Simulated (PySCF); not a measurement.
Positional isomers: quinoline boryl. Isolated molecules, 0 K electronic values unless said otherwise. One relaxed conformer stands for each flexible species; it need not be the lowest. Strings in code marks are SMILES.

The four lowest singlet excitations (Tamm–Dancoff). All values below come from M06-2X/def2-TZVP // B3LYP-D3(BJ)/def2-SVP in PySCF 2.14.0. Excitations are Tamm–Dancoff values on a coarser integration grid. The basis has no diffuse functions, so Rydberg states are missing or too high.

| state | energy (eV) | wavelength (nm) | oscillator strength |
|---|---|---|---|
| S1 | 4.15 | 299 | 0.001 |
| S2 | 4.54 | 273 | 0.085 |
| S3 | 4.71 | 263 | 0.215 |
| S4 | 5.04 | 246 | 0.001 |

Problem. Name which member gives these states.
A) `Bc1cnc2ccccc2c1`
B) `Bc1cccc2cccnc12`
C) `Bc1ccc2ncccc2c1`
D) `Bc1ccc2cccnc2c1`

Solution. B, `Bc1cccc2cccnc12`
